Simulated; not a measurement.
Lv29+, 87 electrons, occupied as [Hg] 5f(5/2: 6, 7/2: 1) (not the ground configuration).

Calculated with a radial shooting solver on a logarithmic mesh with Libxc functionals: Dirac Kohn-Sham, PBE, spin-unpolarised, spherical densities, finite nucleus; Fermi nuclear charge, rms radius 6.12 fm (estimated from 0.836 A^(1/3) + 0.57 fm).

Energy parts (Ry):
| part | energy |
|---|---|
| total | -103791.8720 |
| kinetic | 155119.2650 |
| electron-nucleus | -288793.5563 |
| Hartree | 31329.9368 |
| exchange-correlation | -1447.5176 |

Orbitals (lengths in bohr, moments of r in powers of bohr; r(90%) holds 90 % of the orbital's charge):
1s1/2: occ. 2; eigenvalue (Ry) -15564.37; <r> 0.009155; <1/r> 204.4; r(90%) 0.0176; small-component weight 2.26e-01
2s1/2: occ. 2; eigenvalue (Ry) -3265.581; <r> 0.03748; <1/r> 55.60; r(90%) 0.0610; small-component weight 5.63e-02
2p1/2: occ. 2; eigenvalue (Ry) -3197.484; <r> 0.02864; <1/r> 57.02; r(90%) 0.0509; small-component weight 5.73e-02
2p3/2: occ. 4; eigenvalue (Ry) -2218.521; <r> 0.04280; <1/r> 30.00; r(90%) 0.0699; small-component weight 4.19e-02
3s1/2: occ. 2; eigenvalue (Ry) -924.4078; <r> 0.1000; <1/r> 19.23; r(90%) 0.149; small-component weight 1.98e-02
3p1/2: occ. 2; eigenvalue (Ry) -888.2423; <r> 0.09189; <1/r> 19.47; r(90%) 0.141; small-component weight 2.00e-02
3p3/2: occ. 4; eigenvalue (Ry) -649.8651; <r> 0.1171; <1/r> 12.30; r(90%) 0.176; small-component weight 1.54e-02
3d3/2: occ. 4; eigenvalue (Ry) -590.5083; <r> 0.09958; <1/r> 12.19; r(90%) 0.155; small-component weight 1.53e-02
3d5/2: occ. 6; eigenvalue (Ry) -551.7663; <r> 0.1063; <1/r> 11.22; r(90%) 0.164; small-component weight 1.44e-02
4s1/2: occ. 2; eigenvalue (Ry) -308.6270; <r> 0.2143; <1/r> 8.139; r(90%) 0.308; small-component weight 7.84e-03
4p1/2: occ. 2; eigenvalue (Ry) -290.2617; <r> 0.2091; <1/r> 8.121; r(90%) 0.304; small-component weight 7.80e-03
4p3/2: occ. 4; eigenvalue (Ry) -221.1343; <r> 0.2543; <1/r> 5.695; r(90%) 0.366; small-component weight 6.04e-03
4d3/2: occ. 4; eigenvalue (Ry) -192.0382; <r> 0.2451; <1/r> 5.529; r(90%) 0.362; small-component weight 5.80e-03
4d5/2: occ. 6; eigenvalue (Ry) -181.3029; <r> 0.2566; <1/r> 5.180; r(90%) 0.377; small-component weight 5.46e-03
4f5/2: occ. 6; eigenvalue (Ry) -143.3631; <r> 0.2351; <1/r> 4.976; r(90%) 0.357; small-component weight 5.10e-03
4f7/2: occ. 8; eigenvalue (Ry) -140.1464; <r> 0.2404; <1/r> 4.847; r(90%) 0.364; small-component weight 4.96e-03
5s1/2: occ. 2; eigenvalue (Ry) -122.0891; <r> 0.4166; <1/r> 3.820; r(90%) 0.585; small-component weight 3.13e-03
5p1/2: occ. 2; eigenvalue (Ry) -113.5372; <r> 0.4201; <1/r> 3.745; r(90%) 0.594; small-component weight 3.04e-03
5p3/2: occ. 4; eigenvalue (Ry) -92.22956; <r> 0.4986; <1/r> 2.831; r(90%) 0.701; small-component weight 2.37e-03
5d3/2: occ. 4; eigenvalue (Ry) -79.38504; <r> 0.5145; <1/r> 2.664; r(90%) 0.733; small-component weight 2.16e-03
5d5/2: occ. 6; eigenvalue (Ry) -76.25602; <r> 0.5345; <1/r> 2.530; r(90%) 0.760; small-component weight 2.04e-03
6s1/2: occ. 2; eigenvalue (Ry) -61.25639; <r> 0.7482; <1/r> 1.993; r(90%) 1.03; small-component weight 1.33e-03
5f5/2: occ. 6; eigenvalue (Ry) -60.52270; <r> 0.5636; <1/r> 2.287; r(90%) 0.819; small-component weight 1.72e-03
5f7/2: occ. 1; eigenvalue (Ry) -59.70441; <r> 0.5726; <1/r> 2.242; r(90%) 0.831; small-component weight 1.68e-03

The highest occupied level is 5f7/2 at -812.32 eV. Summed over all electrons, <r^2> = 11.20 bohr^2, which gives a Langevin (diamagnetic) susceptibility term of -8.87 x 10^-6 cm^3/mol. The electron density at the nucleus is 5.053e+07 e/bohr^3.

Timing: the run behind this needed 0.23 s on one thread (processor not recorded).
